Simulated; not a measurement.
`CBS` + `N[SiH](O)F` → `CBO[SiH](N)F` + H₂S  (ligand exchange at a B–S bond)

Isolated molecules relaxed with PBE0-D4/def2-TZVP; ΔE leaves out vibrations. CCSD(T)/CBS adds triple-zeta CCSD(T) − MP2 to the extrapolated MP2 energy (def2 sets, frozen cores). This one scheme is used for every species. DFT in def2-TZVPP. One conformer a species, not always the lowest.

| level | ΔE (kJ/mol) |
| --- | --- |
| PBE0-D4 | -35.2 |
| B2PLYP | -43.2 |
| PBE0 | -34.1 |
| HF/def2-TZVPP | -57.6 |
| CCSD/def2-TZVPP | -45.7 |
| CCSD(T)/def2-TZVPP | -42.7 |
| HF/CBS(def2) | -59.8 |
| CCSD/CBS(def2) | -44.1 |

**Question.** What does CCSD(T)/CBS give? (Estimate.)

**Answer.** Computed: -41.2 kJ/mol. The listed levels differ from it by 6.0, -2.0, 7.1, -16.4, -4.5, -1.5, -18.6, -2.9 kJ/mol.

Largest T1 diagnostic among the species: 0.013.

From PBE to PBE0 (25 % exact exchange), in def2-TZVPP and without D4, ΔE moves by −3.6 kJ/mol. In def2-TZVPP, CCSD(T) changes the Hartree–Fock value by +14.9 kJ/mol (the triples alone add +3.0 kJ/mol) and MP2 changes it by +19.3 kJ/mol.

CCSD(T)/CBS has its own doubt, a few kJ/mol and more with outer-core shells, so smaller differences from it don't rank the levels.

Wall-clock times of runs on species here (3 to 13 atoms): PBE0-D4/def2-TZVPP single point (4 runs), 0.25 to 2.2 s each on 2 threads, plus one NVIDIA H100 GPU for one of the runs; PBE0-D4/def2-TZVP vibrational analysis (3 runs), 2.9 to 80 s each on 2 threads. The processor was AMD EPYC 7R13 (where recorded). Some hosts and some GPUs were shared, and the program was a development build.
